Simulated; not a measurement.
Input (r2SCAN/def2-TZVP):

Input:
```yaml
crystal:
  periodic: [false, false, false]
  atoms:
    - {symbol: Ga, position_ang: [0.18546186, 0.18053741, 0.23163995]}
    - {symbol: O, position_ang: [0.73810061, -0.14044165, -1.46414454]}
    - {symbol: H, position_ang: [1.59968270, 0.23476052, -1.67558268]}
    - {symbol: O, position_ang: [-1.43790788, -0.54078407, 0.59009248]}
    - {symbol: H, position_ang: [-1.75054230, -0.38161444, 1.48716059]}
basis:
  gaussian:
    orbitals: def2-TZVP
hamiltonian:
  xc: {name: r2SCAN}
magnetization: {spin_polarized: true, initial_magnetization: 1}
relax: {f_tol: 0.003, max_steps: 100}
```

End of the output:

```
these checks for a lower state are left out or cut short: starts, cluster_reference, orbital_swaps, neighbouring_geometries, increment
integrals: 0.04 GiB planned
758 factors; their error is unknown
mean field: 0.43 GiB planned
mean field evaluation 32: about -56504.9650 eV, gradient 2.5e-3 eV
mean field -56504.96504920 eV, -2076.5191651172 hartree, gradient 1.2e-5 eV, S^2 0.754480; 0 other end points of the search recorded, 0 dependent functions left out
the calculation of the forces begins
reference -56504.96506152 eV, -2076.5191655701 hartree; 25, 24 occupied and 97, 98 virtual orbitals, 758 factors
relax step   3: F+E_penalty+E_count = -56504.96504920 eV  Δ(F+E_penalty+E_count) = -1.001e-3 eV  max|allowed force component| = 7.544e-3 eV/Å  Δτ_max = 0.0074 Å  (38 SCF iters, accepted)
these checks for a lower state are left out or cut short: starts, cluster_reference, orbital_swaps, neighbouring_geometries, increment
integrals: 0.04 GiB planned
758 factors; their error is unknown
mean field: 0.43 GiB planned
mean field -56504.96505631 eV, -2076.5191653786 hartree, gradient 5.3e-5 eV, S^2 0.754479; 0 other end points of the search recorded, 0 dependent functions left out
the calculation of the forces begins
reference -56504.96506864 eV, -2076.5191658315 hartree; 25, 24 occupied and 97, 98 virtual orbitals, 758 factors
relax step   4: F+E_penalty+E_count = -56504.96505631 eV  Δ(F+E_penalty+E_count) = -7.111e-6 eV  max|allowed force component| = 2.480e-3 eV/Å  Δτ_max = 0.0008 Å  (24 SCF iters, accepted)
integrals: 0.04 GiB planned
758 factors; their error is unknown
mean field: 0.43 GiB planned
mean field -56504.96505631 eV, -2076.5191653786 hartree, gradient 5.3e-5 eV, S^2 0.754479; 1 other end points of the search recorded, 0 dependent functions left out
the calculation of the forces begins
reference -56504.96506864 eV, -2076.5191658315 hartree; 25, 24 occupied and 97, 98 virtual orbitals, 758 factors
Total energy: -56504.96506864 eV, -2076.5191658315 hartree
Atom 0 at     0.187017     0.182051     0.233582 Å, force    -0.001682    -0.001637    -0.002101 eV/Å
Atom 1 at     0.722699    -0.143987    -1.451580 Å, force     0.001912     0.001894     0.002480 eV/Å
Atom 2 at     1.584636     0.232090    -1.661107 Å, force    -0.001139    -0.001088    -0.001366 eV/Å
Atom 3 at    -1.424308    -0.538993     0.575278 Å, force     0.001996     0.001910     0.002401 eV/Å
Atom 4 at    -1.735249    -0.378703     1.472994 Å, force    -0.001087    -0.001079    -0.001415 eV/Å
Dipole moment:     0.317428     0.309000     0.396464 e Å
```
